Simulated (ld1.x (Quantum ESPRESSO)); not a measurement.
Transferability test, PAW potential for copper

| Property | Result |
| --- | --- |
| Element | Cu (Z = 29) |
| Generator | ld1.x (Quantum ESPRESSO) 7.5 |
| Type | PAW |
| Functional | LDA (PZ) |
| Relativity | fully relativistic |
| Frozen core | [Ar] |
| Valence charge | 11 |
| Reference configuration | 3d9 4s2 4p0 |
| Partial waves | 4s (bound): rcut 1.60, rcutus 2.05 bohr; 4s channel at 0.4 Ry: rcut 1.60, rcutus 2.05 bohr; 4p (bound, empty): rcut 3.50, rcutus 3.75 bohr; 4p channel at 2 Ry: rcut 3.50, rcutus 3.75 bohr; 3d (bound): rcut 0.80, rcutus 0.85 bohr; 3d channel at -0.15 Ry: rcut 0.80, rcutus 0.85 bohr |
| Local potential | all-electron potential smoothed inside 0.65 bohr (lloc = -1) |
| Core correction | Bessel-smoothed model core, default radius (core density twice the valence density) |
| Augmentation charge | PSQ, radius 0.85 bohr |

Open shells are filled in proportion to 2j + 1 (rel_dist='average').

Energies are relative to the spin-unpolarised reference configuration 3d9 4s2 4p0; without spin polarisation the order of configurations can differ from experiment.

| valence configuration | charge | ΔE all-electron (eV) | error AE − PS (meV) |
| --- | --- | --- | --- |
| 3d10 4s1 4p0 | 0 | -2.004 | -56 |
| 3d10 4s0 4p0 | +1 | 6.431 | -88 |
| 3d9 4s0 4p0 | +2 | 28.119 | -6.3 |
| 3d9 4s1 4p0 | +1 | 9.899 | -1.1 |
| 3d8 4s0 4p0 | +3 | 67.482 | -183 |
| 3d7 4s0 4p0 | +4 | 127.512 | -1093 |
| 3d10 4s0 4p1 | 0 | 2.253 | -70 |

The ghost test of this file was not conclusive.

Run time: the calculation behind this took 4.1 s (wall time) on one thread (processor not recorded).
